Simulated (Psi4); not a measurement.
Cl3Ga, singlet, at a GFN2-xTB geometry (such geometries of metal compounds can be far from the true shape).

Here is a job for Psi4.
```
memory 2 GB

molecule {
0 1
Ga    0.00000000    0.00000000   -0.00000000
Cl   -1.75999983   -1.10581726   -0.20820478
Cl    0.10032532    1.95214694   -0.73677512
Cl    1.65967451   -0.84632969    0.94497990
}

set {
  basis 3-21g
}

energy('b3lyp')
print_variables()
```

Question: What does this run give for the dipole moment, nuclear repulsion energy, number of basis functions, total energy?

Answer: 
```
Property                          Result
-------------------------  -------------
dipole moment                     0.00 D
nuclear repulsion energy     527.3017 Eh
number of basis functions             62
total energy               -3289.6280 Eh
```
